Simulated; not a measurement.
Values are calculated unless marked as measured or tabulated.
Tb3+, 62 electrons, occupied as [Xe] 4f(5/2: 5, 7/2: 3).

Level of theory: Dirac Kohn-Sham, BLYP, spin-unpolarised, spherical densities, finite nucleus; Fermi nuclear charge, rms radius 5.06 fm (a radial shooting solver on a logarithmic mesh with Libxc functionals).

Energy parts (hartree):
| part | energy |
|---|---|
| total | -11717.2529 |
| kinetic | 12813.5707 |
| electron-nucleus | -28770.8269 |
| Hartree | 4497.0742 |
| exchange-correlation | -257.0709 |

Orbitals (lengths in bohr, moments of r in powers of bohr):
| orbital | occ. | eigenvalue (hartree) | <r> |
|---|---|---|---|
| 1s1/2 | 2 | -1904.827 | 0.02151 |
| 2s1/2 | 2 | -316.5880 | 0.09096 |
| 2p1/2 | 2 | -300.9509 | 0.07589 |
| 2p3/2 | 4 | -273.5064 | 0.08284 |
| 3s1/2 | 2 | -71.14277 | 0.2390 |
| 3p1/2 | 2 | -64.33604 | 0.2286 |
| 3p3/2 | 4 | -58.67211 | 0.2418 |
| 3d3/2 | 4 | -46.93021 | 0.2141 |
| 3d5/2 | 6 | -45.69452 | 0.2182 |
| 4s1/2 | 2 | -15.03227 | 0.5409 |
| 4p1/2 | 2 | -12.36365 | 0.5520 |
| 4p3/2 | 4 | -11.09725 | 0.5820 |
| 4d3/2 | 4 | -6.69810 | 0.6156 |
| 4d5/2 | 6 | -6.46861 | 0.6262 |
| 4f5/2 | 5 | -1.26343 | 0.8235 |
| 4f7/2 | 3 | -1.23219 | 0.8351 |
| 5s1/2 | 2 | -2.79858 | 1.299 |
| 5p1/2 | 2 | -2.05503 | 1.445 |
| 5p3/2 | 4 | -1.87731 | 1.534 |

The highest occupied level is 4f7/2 at -33.530 eV. The density falls to 0.001 e/bohr^3 at r = 3.23 bohr. Summed over all electrons, <r^2> = 34.81 bohr^2, which gives a Langevin (diamagnetic) susceptibility term of -27.6 x 10^-6 cm^3/mol.

Cost: the run behind this took 0.16 s of wall time on one thread (processor not recorded).
